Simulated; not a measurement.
Species: the einsteinium ion Es3+. Configuration: [Rn] 5f10.

All-electron calculation, Dirac Kohn-Sham, PBE, spin-unpolarised, spherical densities, finite nucleus; open shells fill j = l - 1/2 first; Fermi nuclear charge, rms radius 5.85 fm (estimated from 0.836 A^(1/3) + 0.57 fm). Program: a radial shooting solver on a logarithmic mesh with Libxc functionals.

Energy parts (eV):
total: -924317.72
kinetic: 1181285.30
electron-nucleus: -2429059.65
Hartree: 338397.73
exchange-correlation: -14941.10

Orbitals (lengths in bohr, moments of r in powers of bohr; <r^-3> diverges for s and p1/2):
\begin{tabular}{lrrrr}
orbital & occ. & eigenvalue (eV) & <r^-3> & small-component weight \\ \hline
1s1/2 & 2 & -138616.5 & - & 1.51e-01 \\
2s1/2 & 2 & -26662.13 & - & 3.62e-02 \\
2p1/2 & 2 & -25815.20 & - & 3.65e-02 \\
2p3/2 & 4 & -20266.28 & 46290 & 2.98e-02 \\
3s1/2 & 2 & -6905.893 & - & 1.26e-02 \\
3p1/2 & 2 & -6510.016 & - & 1.26e-02 \\
3p3/2 & 4 & -5207.099 & 11860 & 1.06e-02 \\
3d3/2 & 4 & -4581.778 & 2127 & 1.05e-02 \\
3d5/2 & 6 & -4329.469 & 1562 & 1.00e-02 \\
4s1/2 & 2 & -1853.147 & - & 4.70e-03 \\
4p1/2 & 2 & -1668.846 & - & 4.60e-03 \\
4p3/2 & 4 & -1316.783 & 3260 & 3.84e-03 \\
4d3/2 & 4 & -1024.925 & 557.5 & 3.63e-03 \\
4d5/2 & 6 & -962.0608 & 397.4 & 3.45e-03 \\
4f5/2 & 6 & -577.5273 & 102.5 & 3.11e-03 \\
4f7/2 & 8 & -560.1802 & 94.95 & 3.04e-03 \\
5s1/2 & 2 & -446.1366 & - & 1.62e-03 \\
5p1/2 & 2 & -370.3443 & - & 1.52e-03 \\
5p3/2 & 4 & -280.0060 & 831.7 & 1.23e-03 \\
5d3/2 & 4 & -168.7770 & 121.6 & 1.02e-03 \\
5d5/2 & 6 & -155.3498 & 85.05 & 9.55e-04 \\
6s1/2 & 2 & -86.2703 & - & 3.98e-04 \\
6p1/2 & 2 & -63.4223 & - & 3.23e-04 \\
6p3/2 & 4 & -48.7069 & 127.5 & 2.33e-04 \\
5f5/2 & 6 & -34.4448 & 11.83 & 5.16e-04 \\
5f7/2 & 4 & -32.5443 & 10.62 & 4.91e-04 \\
\end{tabular}

The highest occupied level is 5f7/2 at -32.544 eV. Summed over all electrons, <r^2> = 48.67 bohr^2, which gives a Langevin (diamagnetic) susceptibility term of -38.5 x 10^-6 cm^3/mol.

Cost: the calculation behind this took 0.18 s of wall time on one thread of Arm Neoverse V2. The host was shared with other jobs, which can slow a run.
